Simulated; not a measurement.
Program: an electronic-structure code.

input.yaml

```yaml
crystal:
  periodic: [false, false, false]
  atoms:
    - { symbol: B, position_ang: [-0.097227, 0.09553, 0.013821] }
    - { symbol: C, position_ang: [-0.025645, -0.071164, 1.571357] }
    - { symbol: H, position_ang: [-1.003361, -0.32308, 2.018825] }
    - { symbol: H, position_ang: [0.693973, -0.863614, 1.847762] }
    - { symbol: H, position_ang: [0.340507, 0.857806, 2.04655] }
    - { symbol: Cl, position_ang: [1.458576, 0.48739, -0.915541] }
    - { symbol: "N", position_ang: [-1.261789, -0.028649, -0.756038] }
    - { symbol: H, position_ang: [-2.162808, -0.241928, -0.332952] }
    - { symbol: H, position_ang: [-1.276325, 0.087709, -1.767284] }
magnetization:
  spin_polarized: true
  initial_magnetization: 1
basis:
  gaussian: { orbitals: "6-31G" }
hamiltonian:
  xc: pbe
  dispersion: d4
md:
  timestep: 1.0
  n_steps: 25
  ensemble: nve
  temperature: 3000.0
  initial_velocities: maxwell_boltzmann
  seed: 89427
```

Run as:

```bash
$ dft run input.yaml --threads 1 --pin off --max-ram 2048MiB --backend cpu --events-out ev --progress --plain --runs-dir out
```

Problem. What happens when this is run?

Solution. The input was rejected before any iteration.

```
Error: a molecule whose nuclei and cores have a total charge of 40 cannot have a net charge of 0 together with 1 unpaired electrons
```

The PBE-D4/6-31G dynamics run behind this (9 atoms in its input) lasted 0.03 s of wall time on one thread of Arm Neoverse V1. The host was shared, so the time is rough. The program was a development build.
